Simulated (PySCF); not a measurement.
Positional isomers: quinoline boryl. Isolated molecules, 0 K electronic values unless said otherwise. One relaxed conformer stands for each flexible species; it need not be the lowest. Strings in code marks are SMILES.

The brightest of the four lowest singlets (TDA) from two functionals at the same geometries (B3LYP-D3(BJ)/def2-SVP), both in PySCF: PBE-D3(BJ)/def2-TZVP and M06-2X/def2-TZVP. Excitations are Tamm–Dancoff values on a coarser integration grid. The basis has no diffuse functions, so Rydberg states are missing or too high.

```tsv
species	PBE-D3(BJ)/def2-TZVP (eV)	M06-2X/def2-TZVP (eV)
`c1c2c(nc(cc2)B)ccc1`	4.02	4.61
`c1cc(cc2c1cccn2)B`	4.09	4.77
`Bc1ccc2ncccc2c1`	4.10	4.76
`Bc1cccc2cccnc12`	3.95	4.71
`Bc1cccc2ncccc12`	3.77	4.65
`Bc1ccnc2ccccc12`	3.56	4.09
`Bc1cnc2ccccc2c1`	4.05	4.70
```

Over these rows, drawn at random from the members with no instability flagged (it was tested for open shells, ions and some series alone), PBE minus M06-2X: mean -0.68 eV, from -0.87 eV to -0.53 eV.
